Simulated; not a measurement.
Reactions of CH4ClFO2Si, SMILES `OC(F)(Cl)O[SiH3]`.

Calculated with an electronic-structure code (gas phase, PBE0-D4/def2-TZVP geometries, no zero-point term in ΔE). CCSD(T)/CBS adds triple-zeta CCSD(T) − MP2 to the extrapolated MP2 energy (def2 sets, frozen cores). This one scheme is used for every species, atoms too. For atomizations the MP2-based limit and the directly extrapolated one differ by several kJ/mol either way, and by 10 to 25 for some Ge, Se and Sn compounds, so smaller differences from it don't rank the levels. Open shells (•) are unrestricted, without spin–orbit coupling. Spin–orbit coupling would lower the free atoms: a little for C, Cl, F, O, Si. One conformer a species, not always the lowest.

**Question.** Order these by ΔE at CCSD(T)/CBS, lowest first. (Best estimate.)
A. `OC(F)(Cl)O[SiH3]` + `CC(N)O` → `CC(N)O[SiH3]` + `OC(O)(F)Cl`
B. `OC(F)(Cl)O[SiH3]` → `OC(O)(F)Cl` + `[SiH2]`
C. `OC(F)(Cl)O[SiH3]` → C• + Cl• + F• + 4 H• + 2 O• + Si•
D. `OC(F)(Cl)O[SiH3]` + H₂ → `OC(F)Cl` + `O[SiH3]`
E. `OC(F)(Cl)O[SiH3]` → `CO[Si](O)(F)Cl`

**Answer.** E (-5.36 eV), D (-0.68 eV), A (-0.04 eV), B (+3.31 eV), C (+36.91 eV).

Largest T1 diagnostic: 0.014, for `[SiH2]`.

Wall times of runs on species here (2 to 14 atoms): PBE0-D4/def2-TZVP relaxation (9 runs), 0.15 to 38 s each; PBE0-D4/def2-TZVP vibrational analysis (9 runs), 0.15 s to 3.1 min each. They ran on 2 to 4 threads of various AMD EPYC and Arm Neoverse processors (where recorded). Some hosts were shared with other jobs. The program was a development build.
